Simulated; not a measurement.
All-electron atom: Be III in [He].

Calculated with a radial shooting solver on a logarithmic mesh with Libxc functionals: scalar-relativistic Kohn-Sham, exchange-only LDA, spin-unpolarised, spherical densities, point nucleus.

Energy parts (eV):
part                energy
total             -361.828
kinetic            361.965
electron-nucleus  -793.322
Hartree            121.981
exchange           -52.452

Orbitals (lengths in bohr, moments of r in powers of bohr; <r^-3> diverges for s and p1/2):
orbital,occ.,eigenvalue (eV),<r^4>,<r^-3>,<r>,<1/r>
1s,2,-128.6657,0.1556,-,0.4218,3.644
2s,0,-19.8146,48.03,-,2.109,0.6921
2p,0,-16.2840,51.82,0.7581,2.041,0.6294

The highest occupied level is 1s at -128.67 eV. For comparison, the ionisation energy in NIST's Atomic Spectra Database is 153.90 eV (theoretical). In exact Kohn-Sham theory the highest level is minus the ionisation energy, but local and semilocal functionals leave it too shallow, through self-interaction and a potential that decays too fast; potentials with the right tail come closer. The density falls to 0.001 e/bohr^3 at r = 1.48 bohr. Summed over all electrons, <r^2> = 0.4837 bohr^2, which gives a Langevin (diamagnetic) susceptibility term of -0.383 x 10^-6 cm^3/mol.

Cost: the calculation behind this took 0.03 s of wall time on one thread (processor not recorded).
